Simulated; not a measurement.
Input:

Input:
```yaml
crystal:
  periodic: [false, false, false]
  atoms:
    - {symbol: F, position_ang: [0.31620451, 1.95607408, 0.26513767]}
    - {symbol: C, position_ang: [-0.10717338, 0.71087408, 0.09284833]}
    - {symbol: C, position_ang: [0.41813544, -0.49801329, -0.05962804]}
    - {symbol: F, position_ang: [1.57550827, -1.09698512, -0.12100724]}
    - {symbol: O, position_ang: [-0.74651601, -1.22183743, -0.17428597]}
    - {symbol: C, position_ang: [-1.46520109, 0.07388495, -0.01331537]}
    - {symbol: H, position_ang: [-2.07808377, 0.04200154, 0.88521221]}
    - {symbol: H, position_ang: [-2.04976905, 0.28042282, -0.90752785]}
basis:
  gaussian:
    orbitals: def2-TZVPD
hamiltonian:
  xc: {name: wB97X-V}
magnetization: {spin_polarized: true, initial_magnetization: 2}
```

Q: What final total energy does it print?

A: -390.20432 Eh (wB97X-V/def2-TZVPD). The basis has 249 functions.

This state (charge 0, triplet) is run at the relaxed geometry of the species with charge 0 and multiplicity 1, and is a spin state other than that species' own.
